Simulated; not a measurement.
Values are calculated unless marked as measured or tabulated.
All-electron atom: Rb6+ in [Ar] 3d10 4s2 4p1 (the NIST ground configuration).

Level of theory: scalar-relativistic Kohn-Sham, PW91, spin-polarised, spherical densities, point nucleus; open shells are filled with parallel spins first (spin-orbit coupling, left out, can overturn this in heavy ions) (a radial shooting solver on a logarithmic mesh with Libxc functionals).

Energy parts (eV):
total: -80862.712
kinetic: 82826.104
electron-nucleus: -192080.874
Hartree: 31074.191
exchange-correlation: -2682.132

Orbitals (lengths in bohr, moments of r in powers of bohr; r(max) is where P^2 peaks; r(90%) holds 90 % of the orbital's charge):
| orbital | occ. | eigenvalue (eV) | <r^4> | r(90%) | <r^2> | r(max) |
|---|---|---|---|---|---|---|
| 1s up | 1 | -15129.56 | 0.00001234 | 0.0721 | 0.002187 | 0.02629 |
| 1s down | 1 | -15129.42 | 0.00001234 | 0.0721 | 0.002187 | 0.02629 |
| 2s up | 1 | -2099.885 | 0.002398 | 0.275 | 0.03727 | 0.1495 |
| 2s down | 1 | -2099.810 | 0.002397 | 0.275 | 0.03727 | 0.1495 |
| 2p up | 3 | -1872.409 | 0.001729 | 0.253 | 0.02940 | 0.1196 |
| 2p down | 3 | -1872.282 | 0.001729 | 0.253 | 0.02940 | 0.1196 |
| 3s up | 1 | -387.5085 | 0.1394 | 0.756 | 0.2980 | 0.4504 |
| 3s down | 1 | -387.3230 | 0.1391 | 0.756 | 0.2978 | 0.4505 |
| 3p up | 3 | -314.4117 | 0.1619 | 0.786 | 0.3120 | 0.4457 |
| 3p down | 3 | -314.1994 | 0.1612 | 0.785 | 0.3116 | 0.4458 |
| 3d up | 5 | -193.3669 | 0.2196 | 0.844 | 0.3292 | 0.3918 |
| 3d down | 5 | -193.1136 | 0.2168 | 0.842 | 0.3277 | 0.3917 |
| 4s up | 1 | -110.3207 | 5.277 | 1.87 | 1.906 | 1.192 |
| 4s down | 1 | -108.5584 | 5.303 | 1.88 | 1.906 | 1.188 |
| 4p up | 1 | -91.0131 | 7.681 | 2.06 | 2.281 | 1.292 |
| 4p down | 0 | -89.2371 | 7.802 | 2.07 | 2.293 | 1.288 |
| 4d up | 0 | -62.3032 | 17.45 | 2.55 | 3.387 | 1.543 |
| 4d down | 0 | -60.7198 | 18.06 | 2.57 | 3.445 | 1.551 |
| 5s up | 0 | -50.3859 | 75.76 | 3.61 | 7.461 | 2.568 |
| 5s down | 0 | -49.4378 | 76.22 | 3.62 | 7.457 | 2.544 |

The highest occupied level is 4p up at -91.013 eV. For comparison, the ionisation energy in NIST's Atomic Spectra Database is 98.67 eV (semi-empirical). In exact Kohn-Sham theory the highest level is minus the ionisation energy, but local and semilocal functionals leave it too shallow, through self-interaction and a potential that decays too fast; potentials with the right tail come closer. Spin moment in Bohr magnetons: 1. The density falls to 0.001 e/bohr^3 at r = 2.68 bohr. Summed over all electrons, <r^2> = 12.10 bohr^2, which gives a Langevin (diamagnetic) susceptibility term of -9.58 x 10^-6 cm^3/mol.

The run behind this took 0.18 s (wall time) on one thread (processor not recorded).
